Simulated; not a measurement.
A structure relaxed at PBE-D4/def2-SVP, charge 0, singlet:

```xyz
27

C    -0.1290   -0.0992   -1.7765
C     0.0896   -1.0374   -2.7915
C     1.3877   -1.2000   -3.2941
C     2.4197   -0.4209   -2.7530
C     2.1187    0.4832   -1.7284
C    -0.0542   -0.8136    1.6079
C    -0.6969   -1.9047    2.2036
C    -2.0041   -1.7411    2.6817
C    -2.6202   -0.4905    2.5369
C    -1.9126    0.5445    1.9156
Cl   -0.1467    3.5538    2.4325
Cl    1.7012    3.8747   -0.8637
Cl   -1.6461    2.5633   -0.6613
Cl    2.4537    1.2592    1.4508
N     0.8660    0.6444   -1.2468
N    -0.6497    0.3893    1.4590
Zr    0.4904    2.3377    0.4897
H    -1.1367    0.0946   -1.3787
H    -0.7556   -1.6209   -3.1837
H     1.5921   -1.9215   -4.0999
H     3.4543   -0.5063   -3.1141
H     2.8991    1.1024   -1.2617
H     0.9858   -0.8804    1.2538
H    -0.1670   -2.8634    2.2962
H    -2.5346   -2.5761    3.1644
H    -3.6422   -0.3078    2.8980
H    -2.3625    1.5368    1.7634
```

Give its formula, name or SMILES.

cis-Zr(py)2Cl4 (C10H10Cl4N2Zr).

Summarise the bond lengths by kind (pairs closer than 1.2 times the sum of covalent radii, bridged metal pairs left out).

8 × C–C 1.40 Å; 4 × Cl–Zr 2.38 to 2.44 Å; 4 × C–N 1.35 Å; 2 × N–Zr 2.45 to 2.46 Å; 10 × C–H 1.10 Å. The metal has 6 neighbours: Cl 2.38 Å, Cl 2.38 Å, Cl 2.44 Å, Cl 2.44 Å, N 2.45 Å, N 2.46 Å.

In the def2 sets Zr takes a core potential; there is no spin–orbit coupling. The restricted singlet is unstable towards broken spin symmetry in Hartree–Fock (as tested in another run); at PBE-D4/def2-SVP this wasn't settled.

Time and hardware: the PBE-D4/def2-SVP relaxation behind this (27 atoms in its input) took 45 s of wall time on one NVIDIA H100 GPU, with 2 threads of AMD EPYC 7R13. Command: `dft run in.yaml --threads 2 --pin off --events-out ev --progress --plain --max-ram 22528MiB --backend cuda --devices 0, --max-vram 18GiB`. The host and GPU were shared, so the time is rough. The program was a development build.
